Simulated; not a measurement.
Consider the substitution at a C–C bond: `CCCCOCCCC` + CH₃NH₂ → `CCCNC` + `CCCCOC`.

Computed with an electronic-structure code on PBE0-D4/def2-TZVP structures; ΔE is electronic, products minus reactants. CCSD(T)/CBS adds triple-zeta CCSD(T) − MP2 to the extrapolated MP2 energy (def2 sets, frozen cores). DFT in def2-TZVPP. B3LYP here is the variant with VWN-RPA as its local correlation; programs differ in this. HSE06 is defined as in plane-wave codes. One conformer a species, not always the lowest.

```json
{"level": "LDA (SPW92)", "ΔE (kcal/mol)": "4.1", "difference from CCSD(T)/CBS": "-2.0"}
{"level": "revPBE-D4", "ΔE (kcal/mol)": "4.6", "difference from CCSD(T)/CBS": "-1.5"}
{"level": "BLYP-D4", "ΔE (kcal/mol)": "4.3", "difference from CCSD(T)/CBS": "-1.8"}
{"level": "r2SCAN-D4", "ΔE (kcal/mol)": "5.3", "difference from CCSD(T)/CBS": "-0.8"}
{"level": "B97M-V", "ΔE (kcal/mol)": "5.3", "difference from CCSD(T)/CBS": "-0.8"}
{"level": "PBE0-D4", "ΔE (kcal/mol)": "5.2", "difference from CCSD(T)/CBS": "-0.9"}
{"level": "B3LYP-D4", "ΔE (kcal/mol)": "4.7", "difference from CCSD(T)/CBS": "-1.4"}
{"level": "r2SCANh-D4", "ΔE (kcal/mol)": "5.4", "difference from CCSD(T)/CBS": "-0.7"}
{"level": "r2SCAN0-D4", "ΔE (kcal/mol)": "5.5", "difference from CCSD(T)/CBS": "-0.6"}
{"level": "HSE06-D4", "ΔE (kcal/mol)": "5.2", "difference from CCSD(T)/CBS": "-0.9"}
{"level": "BHLYP-D4", "ΔE (kcal/mol)": "5.0", "difference from CCSD(T)/CBS": "-1.1"}
{"level": "CAM-B3LYP-D4", "ΔE (kcal/mol)": "4.8", "difference from CCSD(T)/CBS": "-1.3"}
{"level": "ωB97X-V", "ΔE (kcal/mol)": "5.2", "difference from CCSD(T)/CBS": "-0.9"}
{"level": "ωB97M-V", "ΔE (kcal/mol)": "5.5", "difference from CCSD(T)/CBS": "-0.6"}
{"level": "B2PLYP", "ΔE (kcal/mol)": "5.0", "difference from CCSD(T)/CBS": "-1.1"}
{"level": "PBE-QIDH", "ΔE (kcal/mol)": "5.5", "difference from CCSD(T)/CBS": "-0.6"}
{"level": "PBE", "ΔE (kcal/mol)": "4.7", "difference from CCSD(T)/CBS": "-1.4"}
{"level": "revPBE", "ΔE (kcal/mol)": "4.9", "difference from CCSD(T)/CBS": "-1.2"}
{"level": "BLYP", "ΔE (kcal/mol)": "4.3", "difference from CCSD(T)/CBS": "-1.8"}
{"level": "r2SCAN", "ΔE (kcal/mol)": "5.1", "difference from CCSD(T)/CBS": "-1.0"}
{"level": "PBE0", "ΔE (kcal/mol)": "5.1", "difference from CCSD(T)/CBS": "-1.0"}
{"level": "B3LYP", "ΔE (kcal/mol)": "4.6", "difference from CCSD(T)/CBS": "-1.5"}
{"level": "r2SCANh", "ΔE (kcal/mol)": "5.2", "difference from CCSD(T)/CBS": "-0.9"}
{"level": "r2SCAN0", "ΔE (kcal/mol)": "5.3", "difference from CCSD(T)/CBS": "-0.8"}
{"level": "BHLYP", "ΔE (kcal/mol)": "4.9", "difference from CCSD(T)/CBS": "-1.2"}
{"level": "CAM-B3LYP", "ΔE (kcal/mol)": "4.7", "difference from CCSD(T)/CBS": "-1.4"}
{"level": "LC-ωPBE", "ΔE (kcal/mol)": "5.5", "difference from CCSD(T)/CBS": "-0.6"}
{"level": "RPA@PBE/def2-TZVPP", "ΔE (kcal/mol)": "5.5", "difference from CCSD(T)/CBS": "-0.6"}
{"level": "HF/def2-SVP", "ΔE (kcal/mol)": "3.5", "difference from CCSD(T)/CBS": "-2.6"}
{"level": "MP2/def2-SVP", "ΔE (kcal/mol)": "4.3", "difference from CCSD(T)/CBS": "-1.8"}
{"level": "CCSD/def2-SVP", "ΔE (kcal/mol)": "4.0", "difference from CCSD(T)/CBS": "-2.1"}
{"level": "CCSD(T)/def2-SVP", "ΔE (kcal/mol)": "4.1", "difference from CCSD(T)/CBS": "-2.0"}
{"level": "MP2/def2-TZVPP", "ΔE (kcal/mol)": "5.7", "difference from CCSD(T)/CBS": "-0.4"}
{"level": "SCS-MP2/def2-TZVPP", "ΔE (kcal/mol)": "5.4", "difference from CCSD(T)/CBS": "-0.7"}
{"level": "HF/def2-QZVPP", "ΔE (kcal/mol)": "5.0", "difference from CCSD(T)/CBS": "-1.1"}
{"level": "MP2/def2-QZVPP", "ΔE (kcal/mol)": "5.9", "difference from CCSD(T)/CBS": "-0.2"}
{"level": "SCS-MP2/def2-QZVPP", "ΔE (kcal/mol)": "5.6", "difference from CCSD(T)/CBS": "-0.5"}
{"level": "HF/CBS(def2)", "ΔE (kcal/mol)": "5.0", "difference from CCSD(T)/CBS": "-1.1"}
{"level": "MP2/CBS(def2)", "ΔE (kcal/mol)": "6.1", "difference from CCSD(T)/CBS": "0.0"}
{"level": "CCSD/CBS(def2)", "ΔE (kcal/mol)": "6.1", "difference from CCSD(T)/CBS": "0.0"}
{"level": "CCSD(T)/CBS", "ΔE (kcal/mol)": "6.1", "difference from CCSD(T)/CBS": "0"}
```

Largest T1 diagnostic among the species: 0.009.

In def2-TZVPP, CCSD(T) changes the Hartree–Fock value by +0.8 kcal/mol (the triples alone add +0.1 kcal/mol) and MP2 changes it by +0.7 kcal/mol. At CCSD(T), def2-SVP lies −2.0 kcal/mol from the extrapolated value and def2-TZVPP −0.4 kcal/mol.

CCSD(T)/CBS has its own doubt, a few kJ/mol and more with outer-core shells, so smaller differences from it don't rank the levels.

Wall times of runs on species here (7 to 27 atoms): revPBE-D4/def2-TZVPP single point (4 runs), 0.85 to 7.5 s each on 2 to 5 threads, plus one NVIDIA H100 GPU for 2 of the runs; PBE-D4/def2-TZVPP single point (4 runs), 1.1 to 8.1 s each on 2 to 5 threads, plus one NVIDIA H100 GPU for 2 of the runs; PBE0-D4/def2-TZVPP single point (4 runs), 1.1 to 9.5 s each on 2 to 5 threads, plus one NVIDIA H100 GPU for 2 of the runs; B3LYP-D4/def2-TZVPP single point (4 runs), 1.5 to 9 s each on 2 to 5 threads, plus one NVIDIA H100 GPU for 2 of the runs; wB97M-V/def2-TZVPP single point (4 runs), 4.1 to 10 s each on 2 to 5 threads, plus one NVIDIA H100 GPU for 2 of the runs; PBE0-D4/def2-TZVP vibrational analysis (2 runs), 25 s to 2.6 min each on 2 to 4 threads. They ran on AMD EPYC 7R13 or Intel Xeon Platinum 8581C (where recorded). Some hosts and some GPUs were shared, and the program was a development build.
